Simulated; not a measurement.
Reaction (ligand exchange at the Si–O bond): `[SiH3]O[SiH](Br)O[SiH3]` + `CO[SiH](O)Br` → `CO[SiH](Br)O[SiH3]` + `O[SiH](Br)O[SiH3]`

Isolated molecules relaxed with PBE0-D4/def2-TZVP; ΔE leaves out vibrations. CBS: MP2 limit from def2 TZ/QZ plus the TZ coupled-cluster correction, frozen cores. Functionals use def2-TZVPP. For Br outer-core shells are correlated without core-valence functions, which leaves a few kJ/mol of doubt a bond. Scalar relativity is left out up to krypton. One conformer a species, not always the lowest.

```json
{"level": "PBE", "ΔE (kcal/mol)": "0.2"}
{"level": "r2SCAN", "ΔE (kcal/mol)": "0.1"}
{"level": "PBE0", "ΔE (kcal/mol)": "0.2"}
{"level": "HF/def2-TZVPP", "ΔE (kcal/mol)": "-0.1"}
{"level": "MP2/def2-TZVPP", "ΔE (kcal/mol)": "0.2"}
{"level": "CCSD/def2-TZVPP", "ΔE (kcal/mol)": "0.2"}
{"level": "SCS-MP2/def2-QZVPP", "ΔE (kcal/mol)": "0.2"}
{"level": "HF/CBS(def2)", "ΔE (kcal/mol)": "-0.1"}
```

Question: What does CCSD(T)/CBS give? (Estimate.)

Answer: the program gave: +0.3 kcal/mol. The listed levels differ from it by -0.1, -0.2, -0.1, -0.4, -0.1, -0.1, -0.1, -0.4 kcal/mol.

Largest T1 diagnostic among the species: 0.010.

CCSD(T)/CBS has its own doubt, a few kJ/mol and more with outer-core shells, so smaller differences from it don't rank the levels.

Wall-clock times of runs on species here (10 to 13 atoms): PBE0-D4/def2-TZVPP single point (4 runs), 2 to 7 s each on 2 to 4 threads, plus one NVIDIA H100 GPU for 2 of the runs; PBE0-D4/def2-TZVP vibrational analysis, 3 min on 4 threads. They ran on AMD EPYC 7B13 or AMD EPYC 7R13. The hosts and some GPUs were shared, and the program was a development build.
